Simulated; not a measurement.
Values are calculated unless marked as measured or tabulated.
Excited configurations of U III: one electron is placed in a higher orbital outside [Rn] 5f3. The ground configuration is [Rn] 5f4. Code: a radial shooting solver on a logarithmic mesh with Libxc functionals. Model: non-relativistic Kohn-Sham, TPSS, spin-polarised, spherical densities, point nucleus; open shells are filled with parallel spins first (spin-orbit coupling, left out, can overturn this in heavy ions); meta-GGA in the generalised Kohn-Sham scheme; relativity is left out, which matters for an element this heavy. Excitation = E - E(ground); binding = E(ion) - E, where the ion is the core of charge +3; n* = 3/sqrt(2 binding) in atomic units, and the quantum defect is n - n*.

outer orbital  excitation (eV)  binding (eV)     n*  quantum defect  eigenvalue (eV)  <r> (bohr)
6d                       6.057        19.388  2.513           3.487          -15.328       2.605
6f                      17.542         7.904  3.936           2.064           -6.365       5.888
7s                       8.928        16.518  2.723           4.277          -14.095       3.890
7p                      12.076        13.370  3.026           3.974          -11.386       4.534
7d                      16.208         9.238  3.641           3.359           -7.791       6.031
7f                      20.131         5.315  4.800           2.200           -4.403       9.972

The Delta-SCF ionisation energy is 25.446 eV (NIST Atomic Spectra Database: 19.8 eV, measured). Self-interaction in the functional shifts the binding energies and quantum defects, so they are the method's values and not measured ones. Relativity is left out here, which matters for elements this heavy. Open shells are spherical and high-spin; term and fine-structure splittings are not resolved.

Run times: 8 timed runs behind this took 0.24 to 0.41 s of wall time each (median 0.28 s), on one thread (processor not recorded).
